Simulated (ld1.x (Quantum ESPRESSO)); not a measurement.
**Scattering properties, PAW potential for promethium (Pm)**

- Element: Pm (Z = 61)
- Generator: ld1.x (Quantum ESPRESSO) 7.5
- Type: PAW
- Functional: PW91
- Relativity: scalar-relativistic
- Frozen core: [Kr] 4d10 4f4
- Valence charge: 11
- Reference configuration: 5s2 5p6 5d1 6s1.75 6p0.25
- Partial waves: 5s (bound): rcut 1.85, rcutus 2.45 bohr; 6s (bound): rcut 1.85, rcutus 2.45 bohr; 5p (bound): rcut 2.25, rcutus 3.10 bohr; 6p (bound): rcut 2.25, rcutus 3.10 bohr; 5d (bound): rcut 1.90, rcutus 2.35 bohr; 5d channel at 0.3 Ry: rcut 1.90, rcutus 2.35 bohr
- Local potential: all-electron potential smoothed inside 2.15 bohr (lloc = -2)
- Core correction: a·sin(br)/r model core, default radius (ld1.x builds one for every PAW set, though the input has nlcc=.false.)
- Augmentation charge: BG, radius 1.40 bohr

The phase is arctan(r·u′/u) with u = r·R(r), unwrapped; energies in Ry, scanned from -5 to 5 Ry. A pole is an energy at which the radial function vanishes at the test radius. The pseudo phase is shifted by a multiple of π to meet the all-electron one at the reference energy, and phase errors are pseudo minus all-electron; the curves can meet again beyond the range given. Levels narrower than the energy grid can be missing from the lists of poles.

Question: For each channel, where are the poles, and over which energies does the pseudopotential scatter like the atom?

Answer:

```csv
channel,radius (bohr),reference energy (Ry),"poles, all-electron","poles, pseudo",unbroken range about the reference energy with phases within 0.05 rad,phase error 1 Ry above the reference energy (rad)
s,3.35,-0.31,"-3.33, 1.48","-3.33, 1.30, 4.13",below 1.7,-0.012
p,3.35,-0.11,"-1.82, 2.51","-1.81, -0.42, 1.66",-0.3 to 0.1,-0.296
d,3.35,-0.23,"0.23, 4.36","0.23, 4.40",the whole range,+0.001
```

The ghost test of this file was not conclusive. Its overlap operator is not positive definite in a basis up to 400 Ry (lowest eigenvalue s -0.38, p -3.11), so the file is unfit for use: the generalised eigenproblem breaks down once the basis is large enough, and its test numbers describe a broken file.

Phases in the d channel:

| E (Ry) | all-electron | pseudo |
| --- | --- | --- |
| -5.00 | 1.435 | 1.435 |
| -4.48 | 1.426 | 1.426 |
| -3.96 | 1.417 | 1.417 |
| -3.44 | 1.404 | 1.404 |
| -2.92 | 1.389 | 1.389 |
| -2.40 | 1.367 | 1.367 |
| -1.88 | 1.335 | 1.335 |
| -1.36 | 1.278 | 1.278 |
| -0.84 | 1.131 | 1.132 |
| -0.32 | -0.268 | -0.269 |
| 0.20 | -1.555 | -1.555 |
| 0.72 | -1.740 | -1.740 |
| 1.24 | -1.920 | -1.918 |
| 1.76 | -2.452 | -2.433 |
| 2.28 | -4.006 | -3.982 |
| 2.80 | -4.458 | -4.451 |
| 3.32 | -4.595 | -4.590 |
| 3.84 | -4.664 | -4.661 |
| 4.36 | -4.712 | -4.709 |
| 4.88 | -4.753 | -4.750 |

Timing: the calculation behind this took 2 s on one thread (processor not recorded).
